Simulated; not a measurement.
One step, several reactants

1,1-elimination that frees a divalent centre: in every member these bonds form or tighten: F–Si; these break or loosen: F–Si, Si–Si. Only the spectator groups change.

Gas-phase electronic energies, without zero-point energy, by CCSD(T) at an estimated basis limit (MP2 extrapolated from triple and quadruple zeta, plus CCSD(T) − MP2 in triple zeta); the program, def2-TZVPP and QZVPP, frozen cores, on PBE0-D4/def2-TZVP structures. Extrapolation: Hartree–Fock as exp(−7.88 √X), correlation as X^−2.97. All energies, in eV, count from the reactant; the end structure is reached by relaxing down from the saddle. Brackets give SMILES, or, where every atom is bracketed, only which atoms are joined. Steps whose reference was doubtful or whose search ended elsewhere are left out.

| reactants | products | saddle | end structure | saddle by PBE0-D4/TZ |
| --- | --- | --- | --- | --- |
| Si₂H₃Cl₂F ([F][Si]([SiH3])([Cl])[Cl]) | SiH₃F ([F][SiH3]) + SiCl₂ | 2.231 | 1.490 | 2.159 |
| Si₂H₃F₃ ([F][Si]([F])([F])[SiH3]) | SiH₃F ([F][SiH3]) + SiF₂ | 2.315 | 1.550 | 2.250 |
| Si₃H₇F ([F][SiH]([SiH3])[SiH3]) | Si₂H₄ ([SiH][SiH3]) + SiH₃F ([F][SiH3]) | 2.300 | 2.017 | 2.268 |
| CH₇FSi₂ ([CH3][SiH2][SiH2][F]) | CH₅FSi ([CH3][SiH2][F]) + SiH₂ | ? | 1.943 | 2.255 |

Question: What is the height of the saddle for CH₇FSi₂ ([CH3][SiH2][SiH2][F])? (An estimate is asked for; the value comes from the calculation.)

Answer: By the calculation: 2.295 eV relative to the reactant, between the members at 2.231 and 2.300.

Question: How do the PBE0-D4 saddles lie against the coupled-cluster estimate?

Answer: All lower, by 0.033 to 0.071 eV.

Losses and insertions of silylenes and their heavier kin drive the gas-phase chemistry of silicon and germanium vapour deposition.

No T1 diagnostic of these runs exceeds 0.015.

For scale, one of the runs: CCSD(T)/def2-TZVPP, 255 basis functions, launched by `dft run in.yaml --threads 4 --pin off --events-out ev --progress --plain --max-ram 9574MiB`. The run took 2.1 min on 4 CPU threads of an Intel Xeon (shared host), with 5.1 GiB of host memory at its peak.
